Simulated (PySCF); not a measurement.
PySCF input (CCSD(T)/cc-pVDZ):

```python
from pyscf import gto, scf, mp, cc as ccmod

mol = gto.M(
    atom='''
    P    -0.00000000   -0.00000000   -0.08928302
    H     0.00000000    0.00000000    1.33924536
    ''',
    basis='cc-pvdz',
    charge=0,
    spin=2,
    symmetry='C2v',
    verbose=4,
)

mf = scf.UHF(mol)
mf.conv_tol = 1e-10
mf.max_cycle = 100
mf.kernel()
mp2 = mp.MP2(mf, frozen=5).run()
cc = ccmod.CCSD(mf, frozen=5)
cc.max_cycle = 100
cc.kernel()
et = cc.ccsd_t()
print(f'E(CCSD(T)) = {cc.e_tot + et:.9f}')
```

Output:

```
PySCF version 2.14.0

[INPUT] verbose = 4
[INPUT] num. atoms = 2
[INPUT] num. electrons = 16
[INPUT] charge = 0
[INPUT] spin (= nelec alpha-beta = 2S) = 2
[INPUT] symmetry C2v subgroup None
[INPUT] Mole.unit = angstrom
[INPUT] Symbol           X                Y                Z      unit          X                Y                Z       unit  Magmom
[INPUT]  1 P      0.000000000000   0.000000000000  -0.089283020000 AA    0.000000000000   0.000000000000  -0.168720455374 Bohr   0.0
[INPUT]  2 H      0.000000000000   0.000000000000   1.339245360000 AA    0.000000000000   0.000000000000   2.530806943995 Bohr   0.0

nuclear repulsion = 5.55652815507942
point group symmetry = Coov, use subgroup C2v
symmetry origin: [0.00000000e+00 0.00000000e+00 7.08647299e-09]
symmetry axis x: [1. 0. 0.]
symmetry axis y: [0. 1. 0.]
symmetry axis z: [0. 0. 1.]
num. orbitals of irrep A1 = 12
num. orbitals of irrep A2 = 1
num. orbitals of irrep B1 = 5
num. orbitals of irrep B2 = 5
number of shells = 8
number of NR pGTOs = 48
number of NR cGTOs = 23
basis = cc-pvdz
ecp = {}

******** <class 'pyscf.scf.uhf_symm.SymAdaptedUHF'> ********
method = SymAdaptedUHF
initial guess = minao
damping factor = 0
level_shift factor = 0
DIIS = <class 'pyscf.scf.diis.CDIIS'>
diis_start_cycle = 1
diis_space = 8
diis_damp = 0
SCF conv_tol = 1e-10
SCF conv_tol_grad = None
SCF max_cycles = 100
direct_scf = True
direct_scf_tol = 1e-13
number electrons alpha = 9  beta = 7
Freeze 0 electrons in irreps []
    16 free electrons in irreps A1 A2 B1 B2
Set gradient conv threshold to 1e-05
init E= -340.947183211386
alpha HOMO (B2) = -0.167803654950976  LUMO (A1) = 0.138486401349463
beta  HOMO (A1) = -0.359540674712006  LUMO (B1) = -0.167803654950976

WARN: HOMO -0.167803654950976 >= LUMO -0.167803654950976

WARN: alpha-B1 HOMO -0.167803654950976 > system LUMO -0.167803654950976

WARN: alpha-B2 HOMO -0.167803654950976 > system LUMO -0.167803654950976

WARN: beta-B1 LUMO -0.167803654950976 < system HOMO -0.167803654950976

WARN: beta-B2 LUMO -0.167803654950976 < system HOMO -0.167803654950976

cycle= 1 E= -341.270473980619  delta_E= -0.323  |g|= 0.113  |ddm|= 0.865
alpha HOMO (B2) = -0.391209203162246  LUMO (A1) = 0.148015962691732
beta  HOMO (A1) = -0.437638467562365  LUMO (B2) = 0.0315398837059346
  HOMO = -0.391209203162  LUMO = 0.0315398837059  gap/eV = 11.50359
cycle= 2 E= -341.284081684186  delta_E= -0.0136  |g|= 0.036  |ddm|= 0.165
alpha HOMO (B2) = -0.377531717183705  LUMO (A1) = 0.167809685803916
beta  HOMO (A1) = -0.422962972279432  LUMO (B1) = 0.0576189303730135
  HOMO = -0.377531717184  LUMO = 0.057618930373  gap/eV = 11.84105
cycle= 3 E= -341.285772275103  delta_E= -0.00169  |g|= 0.0141  |ddm|= 0.0514
alpha HOMO (B2) = -0.382841598891733  LUMO (A1) = 0.168799833921696
beta  HOMO (A1) = -0.428182787622513  LUMO (B1) = 0.0576626541217375
  HOMO = -0.382841598892  LUMO = 0.0576626541217  gap/eV = 11.98673
cycle= 4 E= -341.286115596494  delta_E= -0.000343  |g|= 0.00365  |ddm|= 0.0299
alpha HOMO (B2) = -0.383612739126285  LUMO (A1) = 0.16864085417216
beta  HOMO (A1) = -0.429502567074757  LUMO (B1) = 0.0578002071242196
  HOMO = -0.383612739126  LUMO = 0.0578002071242  gap/eV = 12.01146
cycle= 5 E= -341.286142086857  delta_E= -2.65e-05  |g|= 0.000862  |ddm|= 0.0104
alpha HOMO (B1) = -0.38356634799239  LUMO (A1) = 0.168680759328046
beta  HOMO (A1) = -0.429603505663837  LUMO (B2) = 0.0579360889849818
  HOMO = -0.383566347992  LUMO = 0.057936088985  gap/eV = 12.01389
cycle= 6 E= -341.286143937141  delta_E= -1.85e-06  |g|= 0.000398  |ddm|= 0.00284
alpha HOMO (B2) = -0.383548111922789  LUMO (A1) = 0.168664967667883
beta  HOMO (A1) = -0.429627051224969  LUMO (B1) = 0.0579728112202624
  HOMO = -0.383548111923  LUMO = 0.0579728112203  gap/eV = 12.01440
cycle= 7 E= -341.286144442964  delta_E= -5.06e-07  |g|= 0.000177  |ddm|= 0.00155
alpha HOMO (B2) = -0.383572312977439  LUMO (A1) = 0.168650830340263
beta  HOMO (A1) = -0.429660492724993  LUMO (B1) = 0.0579509187449607
  HOMO = -0.383572312977  LUMO = 0.057950918745  gap/eV = 12.01446
cycle= 8 E= -341.286144559391  delta_E= -1.16e-07  |g|= 5.74e-05  |ddm|= 0.000846
alpha HOMO (B2) = -0.38356687218724  LUMO (A1) = 0.168647712051793
beta  HOMO (A1) = -0.429647487942523  LUMO (B1) = 0.0579565075371919
  HOMO = -0.383566872187  LUMO = 0.0579565075372  gap/eV = 12.01446
cycle= 9 E= -341.286144571748  delta_E= -1.24e-08  |g|= 7.7e-06  |ddm|= 0.000333
alpha HOMO (B2) = -0.383567634518395  LUMO (A1) = 0.168647513940043
beta  HOMO (A1) = -0.429646107569364  LUMO (B2) = 0.0579557874066194
  HOMO = -0.383567634518  LUMO = 0.0579557874066  gap/eV = 12.01446
cycle= 10 E= -341.28614457191  delta_E= -1.62e-10  |g|= 1.59e-06  |ddm|= 4.25e-05
alpha HOMO (B1) = -0.38356798147653  LUMO (A1) = 0.168647217310729
beta  HOMO (A1) = -0.429645835910476  LUMO (B1) = 0.0579556028768302
  HOMO = -0.383567981477  LUMO = 0.0579556028768  gap/eV = 12.01447
cycle= 11 E= -341.286144571914  delta_E= -4.15e-12  |g|= 3.66e-07  |ddm|= 5.45e-06
alpha HOMO (B1) = -0.383568005862424  LUMO (A1) = 0.168647201534076
beta  HOMO (A1) = -0.429645792145012  LUMO (B2) = 0.0579556072255487
  HOMO = -0.383568005862  LUMO = 0.0579556072255  gap/eV = 12.01447
Extra cycle  E= -341.286144571914  delta_E= -2.84e-13  |g|= 1.62e-07  |ddm|= 8.67e-07
converged SCF energy = -341.286144571914  <S^2> = 2.0213826  2S+1 = 3.0142214

******** <class 'pyscf.mp.ump2.UMP2'> ********
nocc = (np.int64(4), np.int64(2)), nmo = (18, 18)
frozen orbitals 5
E(UMP2) = -341.368157016613  E_corr = -0.0820124446990358
E(SCS-UMP2) = -341.369533943904  E_corr = -0.0833893719902212
E_corr(same-spin) = -0.0173371865176405
E_corr(oppo-spin) = -0.0646752581813953

******** <class 'pyscf.cc.uccsd.UCCSD'> ********
CC2 = 0
CCSD nocc = (np.int64(4), np.int64(2)), nmo = (18, 18)
frozen orbitals 5
max_cycle = 100
direct = 0
conv_tol = 1e-07
conv_tol_normt = 1e-06
diis_space = 6
diis_start_cycle = 0
diis_start_energy_diff = 1e+09
Init t2, MP2 energy = -0.0820124449504348
Init E_corr(UCCSD) = -0.0820124449504607
cycle = 1  E_corr(UCCSD) = -0.0983364407447334  dE = -0.0163239958  norm(t1,t2) = 0.0507017
cycle = 2  E_corr(UCCSD) = -0.102473687200055  dE = -0.00413724646  norm(t1,t2) = 0.0202385
cycle = 3  E_corr(UCCSD) = -0.104930195680386  dE = -0.00245650848  norm(t1,t2) = 0.00998112
cycle = 4  E_corr(UCCSD) = -0.104824068244278  dE = 0.000106127436  norm(t1,t2) = 0.00211582
cycle = 5  E_corr(UCCSD) = -0.104839745015141  dE = -1.56767709e-05  norm(t1,t2) = 0.000567607
cycle = 6  E_corr(UCCSD) = -0.104837059265031  dE = 2.68575011e-06  norm(t1,t2) = 0.000151701
cycle = 7  E_corr(UCCSD) = -0.104837162631008  dE = -1.03365977e-07  norm(t1,t2) = 5.70952e-05
cycle = 8  E_corr(UCCSD) = -0.104837426886456  dE = -2.64255448e-07  norm(t1,t2) = 2.01208e-05
cycle = 9  E_corr(UCCSD) = -0.104837549404019  dE = -1.22517563e-07  norm(t1,t2) = 9.28159e-06
cycle = 10  E_corr(UCCSD) = -0.104837423377757  dE = 1.26026262e-07  norm(t1,t2) = 2.72027e-06
cycle = 11  E_corr(UCCSD) = -0.104837433282277  dE = -9.90451982e-09  norm(t1,t2) = 7.27409e-07
UCCSD converged
E(UCCSD) = -341.3909820051963  E_corr = -0.1048374332822771
UCCSD(T) correction = -0.00193227872785569
E(CCSD(T)) = -341.392914284
```
